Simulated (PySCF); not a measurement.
## A run with a changed setting

The sound run of [Gd(CN)2]+ (singlet in the valence; each metal's 4f electrons, 7 of them, lie in its core potential, out of spins and levels) uses PySCF 2.14.0, RKS PBE, Gd lcecp-1-SVP with ECP53, C def2-SVP, N def2-SVP; non-relativistic Hamiltonian with scalar-relativistic core potentials where named; density fitting; no spin-orbit coupling, grid (50, 194), threshold 1e-8 and 55 cycles at the relaxed geometry. This run, with dm0 from free metal ions and neutral atoms, differs:

```python
mol = gto.M(atom='''
Gd     0.01014    -1.27086    -0.00000
C     -0.00066     0.08323     1.82322
N     -0.00599     0.75083     2.80061
C     -0.00066     0.08323    -1.82322
N     -0.00599     0.75083    -2.80061''',
    basis={'Gd': 'lcecp-1-SVP', 'C': 'def2-SVP', 'N': 'def2-SVP'},
    ecp={'Gd': 'lcecp-1-SVP'},
    charge=1, spin=12)
mf = dft.UKS(mol, xc='PBE')
mf.grids.atom_grid = (50, 194)  # f atoms: unpruned, at least (60, 302)
mf = mf.density_fit()  # fitting sets: Gd AutoAux, C def2-universal-JKFIT, N def2-universal-JKFIT
mf.conv_tol = 1e-08; mf.max_cycle = 73
mf.kernel(dm0)
mf.nuc_grad_method().kernel()
```

Question: What was changed, and how did it end?

Answer: The spin was changed. It converged in 14 cycles, 33.068 eV from the sound run, largest force component 23.70 eV/Å. The cycle limit differs too. These settings are unsound on purpose: the numbers aren't the compound's.
```
init E= -221.975580808712
cycle= 1 E= -218.744724894917  delta_E= 3.23  |g|= 1.09  |ddm|= 3.17
cycle= 2 E= -209.731024454419  delta_E= 9.01  |g|= 2.99  |ddm|= 6.16
cycle= 3 E= -219.62569523471  delta_E= -9.89  |g|= 0.441  |ddm|= 5.37
cycle= 4 E= -219.63578918485  delta_E= -0.0101  |g|= 0.332  |ddm|= 2.02
cycle= 5 E= -219.740866316403  delta_E= -0.105  |g|= 0.114  |ddm|= 1.96
...
cycle= 12 E= -219.748309197837  delta_E= -8.11e-08  |g|= 9.05e-05  |ddm|= 0.00105
cycle= 13 E= -219.748309212788  delta_E= -1.5e-08  |g|= 2.86e-05  |ddm|= 0.000496
cycle= 14 E= -219.748309213658  delta_E= -8.7e-10  |g|= 3.57e-06  |ddm|= 0.000146
Extra cycle  E= -219.748309213657  delta_E= 1.08e-12  |g|= 3.94e-06  |ddm|= 1.45e-05
converged SCF energy = -219.748309213657  <S^2> = 42.010968  2S+1 = 13.001687
```

Run from Python with OMP_NUM_THREADS=2; the lines above give its settings.
It took 5.3 s on 2 threads of Arm Neoverse V1, on a shared host.

An lcecp potential fixes the number of 4f electrons, so in runs with it no electron can move into or out of that shell.
